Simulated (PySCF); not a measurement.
[V(CN)6]2- holds V(IV), d1, at total charge -2. The structure is a model geometry with rigid ligands and bond lengths from ionic radii and polar angle and twist changed to 59.00, 60.00°, not a minimum; coordination octahedral, point group D3d, metal–donor distances 1.98 Å.

The d shell alone is too small an active space for [V(CN)6]2- (an active orbital has only 0.61 squared overlap with the free ion's shell): its levels, fitted parameters, g values and moments show what this model gives and aren't sound predictions.

```
13

V     0.000    0.000    0.000
C     1.470   -0.849    1.020
N     2.335   -1.348    1.620
C     0.000    1.697    1.020
N     0.000    2.696    1.620
C    -1.470   -0.849    1.020
N    -2.335   -1.348    1.620
C     1.470    0.849   -1.020
N     2.335    1.348   -1.620
C    -1.470    0.849   -1.020
N    -2.335    1.348   -1.620
C     0.000   -1.697   -1.020
N     0.000   -2.696   -1.620
```

Method (PySCF 2.14, density fitting): CASSCF(1,5) with orbitals averaged over all microstates of the shell, strongly contracted NEVPT2 on the averaged canonical orbitals; basis x2c-TZVPall on the metal, x2c-SVPall elsewhere; spin-free X2C; IEF-PCM water; spin-orbit coupling by state interaction with the mean-field operator over all roots.

**Question.** What is the ground state?

**Answer.** 2A1g (S = 1/2, orbital degeneracy 1), orbital occupations from the lowest 1.0 0.0 0.0 0.0 0.0, by NEVPT2, but only 166 cm⁻¹ below 2Eg, which doesn't decide their order.

**Question.** Where do the spin-allowed transitions within the shell lie?

**Answer.** By NEVPT2: 2Eg at 166 cm⁻¹; 2Eg at 41791 cm⁻¹ (239 nm). All are electric-dipole forbidden at this geometry.

**Question.** Give the fitted ligand-field and repulsion parameters.

**Answer.** At NEVPT2 level: orbital energies 0, 166, 166, 41791, 41791 cm⁻¹; ζ = 186 cm⁻¹ (free ion 245).

**Question.** What are the magnetic parameters?

**Answer.** The ground doublet has g = 0.460, 0.460, 1.007. μeff is 1.80 μB at 300 K and 0.69 μB at 10 K; the spin-only value is 1.73 μB.

Charge-transfer states lie outside this active space and may come lower than some of these levels. 2Eg (166 cm⁻¹) lies within 300 cm⁻¹ of 2A1g at NEVPT2 level, inside the method's error: their order is undecided, and g values and low-temperature moments can hang on it. NEVPT2 lifts 2Eg from 36597 to 41791 cm⁻¹; on the d shell alone such lifts tend to overshoot. NEVPT2 on the d shell alone tends to put d–d bands too high for such charged or covalently bound ions.

The job took 53 s on one thread of Arm Neoverse N1 (shared host), with 216 basis functions and a peak of 0.66 GiB, launched as `OMP_NUM_THREADS=1 python lf_run.py task.json out`.
